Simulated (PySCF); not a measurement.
**[Pb(NC)2]2+ at several levels of theory**

Computed with PySCF 2.14.0 (density fitting, no spin-orbit coupling) at the geometry relaxed with PBE0:

```xyz
5
[Pb(NC)2]2+ (singlet)
Pb    0.0000    0.0000   -0.6628
N     1.9584    0.0000    0.6243
C     2.8799    0.0000    1.3543
N    -1.9584    0.0000    0.6243
C    -2.8799    0.0000    1.3543
```

```json
{"level": "PBE0", "basis": "Pb def2-SVP with ECP60, N def2-SVP, C def2-SVP", "state": "singlet", "HOMO (eV)": "-19.49", "gap (eV)": "1.03", "charge on Pb1 (e)": "1.59", "dipole about the centre of mass (D)": "3.16", "largest force component (eV/Å)": "0.01"}
{"level": "PBE0", "basis": "Pb def2-TZVP with ECP60, N def2-TZVP, C def2-TZVP", "state": "singlet", "HOMO (eV)": "-19.52", "gap (eV)": "1.08", "charge on Pb1 (e)": "1.59", "dipole about the centre of mass (D)": "3.06", "largest force component (eV/Å)": "0.63"}
```

Charges are Mulliken's, which hang on the basis. The relaxation used the grid (50, 194), these runs (75, 302) or, all-electron (x2c bases, spin-free X2C Hamiltonian), (99, 590).

Task: A further run in the first row's basis gives HOMO (eV) -20.70, gap (eV) 3.25, charge on Pb1 (e) 1.60, dipole about the centre of mass (D) 2.72, largest force component (eV/Å) 0.52. Which level was it?
A. wB97X
B. M06-L

Result: A. The others give HOMO -18.88 eV (M06-L).

In the first row's basis the gap widens with exact exchange: 0.4 eV for M06-L (none); 1.0 eV for PBE0 (a fixed share); 3.2 eV for wB97X (rising or full at long range).

The gap of the closed shell is small, and it wasn't tested for a lower spin-broken solution at this geometry.

Small gap, closed shell not tested for a spin-broken solution: M06-L, PBE0 (small-core/TZVP).

Cost: 4 timed runs behind this (inputs of 5 atoms) needed 5.7 to 49 s of wall time each, on 2 threads of Arm Neoverse N1. The hosts were shared with other jobs.
